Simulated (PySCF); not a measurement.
# Correlation energy of Ru (ruthenium, neutral)

[Kr] 4d6 5s1 5p1, one real determinant (an excited configuration). All numbers are calculated (PySCF 2.14, scalar relativity through the core potential, in aug-cc-pVTZ-PP with ECP28MDF (6s6p5d3f2g, 88 functions)). Frozen: 4s2 4p6; 8 electrons correlated.

```json
{"level": "CCSD", "correlation energy (mhartree)": "-149.54"}
{"level": "(T)", "correlation energy (mhartree)": "-5.14"}
{"level": "CCSD(T)", "correlation energy (mhartree)": "-154.68"}
```

Diagnostics: T1 = 0.012, D1 = 0.0411, largest double amplitude 0.038.

The real determinant used has ⟨L²⟩ near 8 against 12 for a pure F term, so it mixes terms.

Cost of the coupled-cluster step: about 40 core-seconds, for 8 correlated electrons.

The reference is one real determinant that mixes LS terms of this configuration.
